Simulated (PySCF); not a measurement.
## How methods differ on the ionisation energy of Mt⁶⁷⁺

Mt⁶⁷⁺ [Kr] 4d6 (5D) → Mt⁶⁸⁺ [Kr] 4d5 (6S), as a difference of total energies. Calculation: PySCF 2.14, in an even-tempered Gaussian basis (17 s from 12 bohr⁻², ratio 2.5; 14 p from 15 bohr⁻², ratio 2.5; 8 d from 15 bohr⁻², ratio 2.5; 4 f from 67 bohr⁻², ratio 2.7; 3 g from 100 bohr⁻², ratio 2.7); scalar relativity by spin-free X2C-1e. Correlated levels: outer shells: [Ar] 3d10 frozen; virtual orbitals above 40 to 60 times the deepest correlated orbital energy dropped. The calculations carry no spin-orbit coupling.

| method | ionisation energy (eV) |
| --- | --- |
| UHF | 4878.4 |
| LDA | 4882.4 |
| PBE | 4882.7 |
| PBE0 | 4882.2 |
| r2SCAN | 4881.2 |
| TPSSh | 4882.2 |
| BHandHLYP | 4881.2 |
| MP2 (outer shells) | 4878.7 |
| SCS-MP2 (outer shells) | 4878.8 |

Spin-orbit coupling is strong in these open shells (close to jj coupling). The scalar numbers leave it out and a first-order estimate fails, so it can dominate the gap to the real levels.

Breit and QED terms and the two-electron picture change are absent.

For comparison: 4830 ± 40 eV (theoretical estimate listed by NIST; NIST Atomic Spectra Database, ionization energies).
